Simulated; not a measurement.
Isolated molecules relaxed with PBE0-D4/def2-TZVP; ΔE leaves out vibrations. CCSD(T)/CBS is the MP2 limit (def2-TZVPP, def2-QZVPP) plus CCSD(T) − MP2 in def2-TZVPP, frozen cores. This one scheme is used for every species. DFT in def2-TZVPP. One conformer a species, not always the lowest.

Reaction (cleavage of the Al–B bond): `O[BH][AlH2]` + `CCN` → `CC[NH][AlH2]` + `BO`

```json
{"level": "r2SCAN-D4", "ΔE (eV)": "-1.49"}
{"level": "r2SCANh-D4", "ΔE (eV)": "-1.48"}
```

Question: What does CCSD(T)/CBS give? (Best estimate.)

Answer: The calculation gave: -1.48 eV. The listed levels differ from it by -0.01, 0.00 eV.

Largest T1 diagnostic among the species: 0.014.

At CCSD(T), def2-SVP lies −0.04 eV from the extrapolated value and def2-TZVPP −0.00 eV. The D4 term adds −0.04 eV with B3LYP and −0.02 eV with PBE0; it sums over pairs of atoms, weighted by their polarisabilities, and B3LYP, whose exchange is more repulsive, gets the larger term.

B3LYP here is the variant with VWN-RPA as its local correlation; programs differ in this.

CCSD(T)/CBS has its own doubt, a few kJ/mol and more with outer-core shells, so smaller differences from it don't rank the levels.

Wall-clock times of runs on species here (5 to 12 atoms): CCSD(T)/def2-SVP single point (4 runs), 0.3 to 5.5 s each; CCSD(T)/def2-QZVPP single point, 37 s. They ran on 2 threads of AMD EPYC 9R45 or Arm Neoverse V1 (where recorded). Some hosts were shared, so the times are rough. The program was a development build.
